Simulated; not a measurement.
Effect of the nuclear size on neutral einsteinium, [Rn] 5f11 7s2. Calculated with a radial shooting solver on a logarithmic mesh with Libxc functionals: Dirac Kohn-Sham, PBE, spin-unpolarised, spherical densities, finite nucleus; open shells fill j = l - 1/2 first; Fermi nuclear charge, rms radius 5.85 fm. The rms radius is varied about that value; shifts are against it.

rms radius (fm)  total energy shift (eV)  density at nucleus (e/bohr^3)  1s1/2 shift (meV)  2s1/2 shift (meV)  6s1/2 shift (meV)  7s1/2 shift (meV)  5f7/2 shift (meV)  7p1/2 (empty) shift (meV)
4.8442                              -231                      1.272e+07             -87300             -15900              -52.9              -2.18               7.57                       1.58
5.3357                              -120                      1.192e+07             -45300              -8260              -27.5              -1.13               3.93                      0.819
5.8505                                 0                       1.12e+07              0.000              0.000              0.000              0.000              0.000                      0.000
6.3712                               125                      1.057e+07              47200               8600               28.6               1.18              -4.10                     -0.852
6.7924                               229                      1.013e+07              86400              15700               52.2               2.15              -7.49                      -1.56

Slopes of the eigenvalues against <r^2> in GHz/fm^2, as finite differences over the two radii next to the reference (eigenvalue slopes, not the field-shift constants of lines): 1s1/2 1850000, 2s1/2 336000, 6s1/2 1120, 7s1/2 46.1, 5f7/2 -160, 7p1/2 (empty) -33.3.

Cost: 5 timed runs behind this needed 0.24 s of wall time each, on one thread (processor not recorded).
